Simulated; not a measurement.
The numbers below are computed, except where a source is named.
Ds, configuration [Rn] 5f14 6d9 7s1 (a chosen configuration; the ground configuration is not known).

Code: a radial shooting solver on a logarithmic mesh with Libxc functionals. Model: scalar-relativistic Kohn-Sham, XLYP, spin-polarised, spherical densities, point nucleus; open shells are filled with parallel spins first (spin-orbit coupling, left out, can overturn this in heavy ions).

Energy parts (eV):
total: -1219214.91
kinetic: 1615099.45
electron-nucleus: -3252439.87
Hartree: 436209.78
exchange-correlation: -18084.28

Orbitals (lengths in bohr, moments of r in powers of bohr; <r^-3> diverges for s and p1/2; r(90%) holds 90 % of the orbital's charge):
orbital	occ.	eigenvalue (eV)	<r^2>	r(90%)	<r^-3>	<1/r>
1s up	1	-184257.2	0.0001479	0.0192	-	182.8
1s down	1	-184257.2	0.0001479	0.0192	-	182.8
2s up	1	-37180.57	0.002159	0.0670	-	42.99
2s down	1	-37180.54	0.002159	0.0670	-	42.99
2p up	3	-28084.60	0.002233	0.0700	106700	30.60
2p down	3	-28084.57	0.002233	0.0700	106700	30.60
3s up	1	-9901.310	0.01406	0.163	-	15.30
3s down	1	-9901.291	0.01406	0.163	-	15.30
3p up	3	-7473.525	0.01680	0.180	27880	11.96
3p down	3	-7473.506	0.01680	0.180	27880	11.96
3d up	5	-5984.538	0.01431	0.171	2504	10.80
3d down	5	-5984.510	0.01431	0.171	2504	10.80
4s up	1	-2791.891	0.06297	0.338	-	6.673
4s down	1	-2791.856	0.06297	0.338	-	6.673
4p up	3	-2008.067	0.07956	0.381	8024	5.423
4p down	3	-2008.033	0.07956	0.381	8024	5.423
4d up	5	-1441.257	0.08582	0.402	677.9	4.857
4d down	5	-1441.218	0.08582	0.402	677.9	4.857
4f up	7	-906.8361	0.07805	0.396	158.9	4.502
4f down	7	-906.7990	0.07805	0.396	158.9	4.502
5s up	1	-705.3866	0.2449	0.658	-	3.144
5s down	1	-705.3119	0.2449	0.658	-	3.144
5p up	3	-446.8060	0.3295	0.767	2255	2.567
5p down	3	-446.7359	0.3294	0.767	2255	2.567
5d up	5	-242.5486	0.4267	0.885	166.7	2.186
5d down	5	-242.4725	0.4266	0.885	166.7	2.186
5f up	7	-55.4613	0.6624	1.14	27.20	1.728
5f down	7	-55.3271	0.6605	1.14	27.25	1.730
6s up	1	-119.4319	1.050	1.37	-	1.405
6s down	1	-119.1827	1.048	1.37	-	1.407
6p up	3	-52.7458	1.702	1.76	419.6	1.065
6p down	3	-52.2574	1.692	1.76	422.8	1.068
6d up	5	-5.9441	4.519	3.04	14.79	0.6713
6d down	4	-5.1367	4.611	3.08	14.90	0.6711
7s up	1	-8.4216	7.880	3.89	-	0.4829
7s down	0	-7.5959	8.218	3.99	-	0.4754

The highest occupied level is 6d down at -5.137 eV. The configuration is held as typed, so some empty levels lie below it. The density falls to 0.001 e/bohr^3 at r = 4.45 bohr. Spin moment in Bohr magnetons: 2. Summed over all electrons, <r^2> = 80.03 bohr^2, which gives a Langevin (diamagnetic) susceptibility term of -63.4 x 10^-6 cm^3/mol.

Cost: the run behind this took 0.39 s of wall time on one thread (processor not recorded).
